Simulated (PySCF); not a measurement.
**Question.** What does the PBE0-D3(BJ)/def2-SVP structure of TeEt2 (`CC[Te]CC`) look like in three dimensions?

**Answer.** 
Z-matrix in Å and degrees, rows numbered from 1:
```
Te
C   1  2.1701
C   2  1.5157  1  111.91
H   2  1.0994  1  107.14  3  -122.54
H   2  1.0999  1  106.25  3   121.88
H   3  1.1023  2  110.51  1  -179.00
H   3  1.1012  2  111.77  1   -59.55
H   3  1.1008  2  111.59  1    61.21
C   1  2.1691  2   93.52  3  -171.31
C   9  1.5156  1  111.79  2  -179.68
H   9  1.0995  1  106.58  2    58.18
H   9  1.0995  1  106.66  2   -57.51
H  10  1.1022  9  110.54  1  -179.63
H  10  1.1011  9  111.71  1   -60.06
H  10  1.1012  9  111.69  1    60.76
```

Computed, not measured: PBE0-D3(BJ)/def2-SVP geometry optimisation, gas phase, def2 core potentials past Kr (PySCF 2.14.0).

Point group: near Cs, missed by 0.21 Å at most; the miss may be what the optimiser left on a soft mode. No PBE0-D3(BJ)/def2-SVP frequencies stand behind this structure, so it isn't proved a minimum. The numbers are those of one conformer (C9–Te1–C2–C3 -171°, C2–Te1–C9–C10 180°).

The PBE0-D3(BJ)/def2-SVP geometry optimisation behind this (15 atoms in its input) took 44 s (wall time) on one thread of Arm Neoverse V1, with a peak memory of 0.52 GiB. The host was shared with other jobs, which can slow a run.
